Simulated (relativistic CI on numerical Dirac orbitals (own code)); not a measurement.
## Energy levels of Th²⁴⁺

Computed by Dirac-Coulomb-Breit CI, orbitals from a KLI potential per configuration, a model potential for QED, unscaled Slater integrals (own radial code, finite nucleus).

Configurations in the expansion (outside the closed core [Kr] 4d10): 4f¹⁴5s²5p⁴, 4f¹⁴5s5p⁵, 4f¹⁴5s²5p³5d, 4f¹⁴5p⁶, 4f¹⁴5s5p⁴5d, 4f¹⁴5s²5p³5f, 4f¹³5s²5p⁵, 4f¹⁴5s5p⁴5f, 4f¹⁴5s²5p³5g, 4f¹⁴5p⁵5d, 4f¹⁴5s²5p³6s. Double excitations out of closed p, d and f shells are left out; levels of such configurations are missing from the list, as are those of other unlisted configurations, and high levels can miss mixing partners.

The lowest level is 4f¹⁴5s²5p⁴ ³P2, with 69 % of that term; Hund's rules for 4f¹⁴5s²5p⁴ give ³P with J = 2, in agreement.

```
No.    Configuration  Term  J  E (cm⁻¹)    %  Landé g
  1       4f¹⁴5s²5p⁴    ³P  2         0   69    1.347
  2       4f¹⁴5s²5p⁴    ¹S  0     48610   62         
  3       4f¹⁴5s²5p⁴    ³P  1    449441   99    1.499
  4       4f¹⁴5s²5p⁴    ¹D  2    471691   69    1.150
  5       5p³(2D°)5d   ³F°  2    771098   31    1.054
  6       5p³(2P°)5d   ³D°  1    784702   28    1.155
  7       5p³(2P°)5d   ³P°  0    785946   59         
  8       5p³(2P°)5d   ³F°  3    788448   29    1.131
  9       5p³(2P°)5d   ³F°  4    858101   48    1.270
 10       5p³(2P°)5d   ³P°  2    861200   28    1.304
 11       5p³(2P°)5d   ³D°  3    932403   35    1.175
 12       4f¹⁴5s²5p⁴    ³P  0    941177   61         
 13       5p³(4S°)5d   ³D°  1    944851   32    1.088
 14        4f¹⁴5s5p⁵   ³P°  2    988489   73    1.440
 15        4f¹⁴5s5p⁵   ¹P°  1   1040306   41    1.128
 16       5p³(2D°)5d   ³F°  2   1202703   44    1.038
 17       5p³(2D°)5d   ³D°  1   1202955   48    0.976
 18       5p³(4S°)5d   ⁵D°  0   1204223   49         
 19       5p³(2D°)5d   ³F°  3   1219997   36    1.103
 20       5p³(2D°)5d   ³G°  4   1241643   53    1.064
 21       5p³(2P°)5d   ³F°  2   1266216   63    0.836
 22       5p³(2D°)5d   ³D°  3   1282897   60    1.346
 23       5p³(4S°)5d   ⁵D°  4   1284414   51    1.296
 24       5p³(4S°)5d   ³D°  1   1307072   40    0.938
 25       5p³(2D°)5d   ¹S°  0   1310410   41         
 26       5p³(2D°)5d   ³F°  4   1313979   70    1.180
 27       5p³(4S°)5d   ³D°  3   1317252   49    1.167
 28       5p³(2D°)5d   ³P°  2   1318565   39    1.278
 29       5p³(2D°)5d   ³G°  5   1319636  100    1.198
 30       5p³(2D°)5d   ³P°  1   1322799   43    1.624
 31       5p³(2P°)5d   ³D°  1   1357564   38    0.950
 32       5p³(2P°)5d   ³D°  2   1360747   45    1.276
 33       5p³(2P°)5d   ¹F°  3   1375038   35    1.127
 34       5p³(4S°)5d   ³D°  2   1401651   45    1.076
 35       5p³(2D°)5d   ¹P°  1   1414470   31    1.155
 36       5p³(2D°)5d   ¹F°  3   1426573   48    1.066
 37       5p³(2D°)5d   ¹D°  2   1445593   38    1.232
 38        4f¹⁴5s5p⁵   ³P°  0   1460292   68         
 39        4f¹⁴5s5p⁵   ³P°  1   1515494   37    1.318
 40  5s5p⁴(3P)<4P>5d    ⁵D  2   1703915   40    1.440
 41       4f¹³5s²5p⁵    ³F  4   1705066   73    1.192
 42  5s5p⁴(3P)<4P>5d    ⁵D  3   1707504   32    1.296
 43       4f¹³5s²5p⁵    ¹F  3   1708972   40    1.156
 44  5s5p⁴(3P)<4P>5d    ⁵P  1   1714279   42    1.822
 45       4f¹³5s²5p⁵    ³G  5   1716580  100    1.197
```

Energies count from the lowest computed level; ° marks odd parity. Percentages are summed over parent terms; the parents shown are those of the largest component, closed shells are left out there, and <> holds an intermediate term.

The mean weight of the leading LS term, summed over parents, in these 45 levels is 50 %, and that of the leading jj configuration (from the same eigenvectors) 90 %, so jj coupling describes them better and the LS labels are nominal.

At this charge energies of transitions that change n are usually good to better than 1 %, and those within a shell (Δn = 0) to a few per cent.

LS names give the leading component of a level, which can be under half, so a name can repeat, a term be missing and a line seem to break the LS rules.

Run time: the calculation behind this took 1.6 s on one thread of Arm Neoverse N1. The host was shared, so the time is rough.
